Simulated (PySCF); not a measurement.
BiCl₂, charge +1, singlet, geometry from GFN2-xTB (such geometries of metal compounds can be far from the true shape) (core potentials on Bi).

PySCF was given this input:
```python
from pyscf import gto, scf, dft

mol = gto.M(
    atom='''
Bi    0.31097613   -0.02872197    0.36220955
Cl    0.55868221    0.40037284   -1.98945602
Cl   -2.07697743   -0.26014204    0.22102113
''',
    basis='def2-qzvpp',
    ecp={'Bi': 'def2-qzvpp'},
    charge=1,
    verbose=4,
)

mf = dft.RKS(mol)
mf.xc = 'camb3lyp'
mf = mf.density_fit(auxbasis='def2-universal-jkfit')
mf.kernel()
```

Question: What does this run give for the Mulliken (on the basis functions themselves) charges in atom order, nuclear repulsion energy, number of basis functions, HOMO energy?

Answer: 
- Mulliken (on the basis functions themselves) charges in atom order: Bi1 1.32, Cl2 -0.16, Cl3 -0.16
- nuclear repulsion energy: 215.8481 Eh
- number of basis functions: 222
- HOMO energy: -15.70 eV

Question: Roughly what does it cost on one core?

Answer: roughly 19 core-seconds.
